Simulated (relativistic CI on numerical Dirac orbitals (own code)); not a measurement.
**What each ingredient does to the levels of Db XXIV**

Base calculation: Dirac-Coulomb-Breit CI, KLI orbitals optimised for each configuration, model QED (radiative potential, 1s self-energy scaled to tabulated hydrogen-like ionisation energies), unscaled Slater integrals.

Configurations in the expansion (outside the closed core [Xe] 4f14): 5d10.5f2.6s2, 5d10.5f3.6s, 5d10.5f2.6s.6p, 5d10.5f.6s2.6p, 5d10.5f2.6s.6d, 5d10.5f.6s.6p2, 5d10.5f.6s2.5g, 5d9.5f3.6s2, 5d10.5f3.6d, 5d10.5f.6s2.6d, 5d10.5f2.6s.6f, 5d10.6s2.6p2, 5d10.6s.6p3, 5d10.6s.6p2.6d, 5d10.6s2.6d2, 5d10.6s.6p.6d2, 5d10.6s.6d3. Double excitations out of closed p, d and f shells are left out; levels of such configurations are missing from the list, as are those of other unlisted configurations, and high levels can miss mixing partners.

The lowest level and the first level of each name with at least 55 % of one term (blank where a level has no safe partner in the second run):

| Level | Base (cm⁻¹) | Shift (cm⁻¹) |
| --- | --- | --- |
| 5d10.5f2.6s2 3H_4 | 0.0 | 0.0 |
| 5d10.5f2.6s2 3F_2 | 14015.0 | -95.9 |
| 5d10.5f2.6s2 3H_5 | 37549.5 | +1280.2 |
| 5d10.5f2.6s2 3F_3 | 46023.2 | +1127.8 |
| 5d10.5f3.6s 5I°_4 | 47227.6 | +4146.3 |
| 5d10.5f2.6s2 3P_0 | 53200.9 | -140.2 |
| 5d10.5f2.6s2 3H_6 | 61528.6 | +1763.7 |
| 5d10.5f3.6s 5F°_1 | 74413.6 | +4003.9 |
| 5d10.5f2.6s2 3P_1 | 77347.7 | +944.2 |
| 5d10.5f3.6s 5I°_6 | 84118.6 | +5495.9 |
| 5d10.5f2.6s2 3F_4 | 86579.2 | +2438.9 |
| 5d10.5f3.6s 5G°_2 | 88418.2 | +4105.1 |
| 5d10.5f2.6s2 1I_6 | 90853.8 | +2263.6 |
| 5d10.5f3.6s 5I°_7 | 102072.9 | +6007.5 |
| 5d10.5f3.6s 5G°_4 | 117305.8 | +5321.4 |
| 5d10.5f3.6s 3G°_3 | 118462.3 | +5110.4 |
| 5d10.5f3.6s 5D°_0 | 123632.1 | +5106.0 |
| 5d10.5f3.6s 3D°_1 | 138809.3 | +5191.3 |
| 5d10.5f2.6s2 1S_0 | 155399.0 | +1873.3 |
| 5d10.5f3.6s 5D°_4 | 158084.8 | +6040.9 |
| 5d10.5f3.6s 3P°_0 | 159938.5 | +6285.7 |

At this charge transitions that keep the count of f electrons are usually good to a few per cent. Terms inside the open d or f shell come out 10 to 20 % too wide with unscaled integrals. Levels that differ in their count of f electrons can be misplaced by several ten thousand cm⁻¹, since the correlation energy of f electrons is missing or only estimated; rates across such gaps can be off by orders of magnitude.

Question: One thing was changed in a second run, which moved the levels as shown. Which?
A. Breit term removed
B. QED terms removed
C. configuration mixing switched off
D. one mean potential for all configurations

Answer: A. Breit term removed. The Breit term mainly narrows fine-structure intervals, so removing it widens them.

LS names give the leading component of a level, which can be under half, so a name can repeat, a term be missing and a line seem to break the LS rules.

Of two timed runs behind this, the shorter took 2.9 s of wall time and the longer 3.7 s, on one thread of Arm Neoverse N1. The hosts were shared with other jobs.
